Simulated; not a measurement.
Charge is removed step by step from the 6d5/2 level of neutral meitnerium, starting from [Rn] 5f14 6d(3/2: 4, 5/2: 3) 7s2. Method: Dirac Kohn-Sham, PBEsol, spin-unpolarised, spherical densities, finite nucleus; Fermi nuclear charge, rms radius 6.02 fm (estimated from 0.836 A^(1/3) + 0.57 fm); computed with a radial shooting solver on a logarithmic mesh with Libxc functionals.

removed (e)  E - E(0) (eV)  eigenvalue (eV)  E minus straight line (eV)
0                    0.000           -4.907                       0.000
0.1                  0.533           -5.752                      -0.402
0.2                  1.151           -6.615                      -0.719
0.3                  1.856           -7.492                      -0.949
0.4                  2.650           -8.385                      -1.090
0.5                  3.534           -9.292                      -1.141
0.6                  4.509          -10.213                      -1.101
0.7                  5.577          -11.147                      -0.968
0.8                  6.739          -12.094                      -0.741
0.9                  7.996          -13.054                      -0.419
1                    9.350          -14.026                       0.000

Removing the whole electron costs 9.350 eV by Delta-SCF, against 4.907 eV from minus the eigenvalue at the starting occupation. Slater's transition state (half an electron removed) gives 9.292 eV. Integrating minus the eigenvalue over the occupation (Janak's theorem) gives 9.350 eV. The mean slope of the eigenvalue, de/dn, is 9.12 eV per electron.

Time and hardware: 11 timed runs behind this took 0.19 to 0.2 s of wall time each (median 0.19 s), on one thread (processor not recorded).
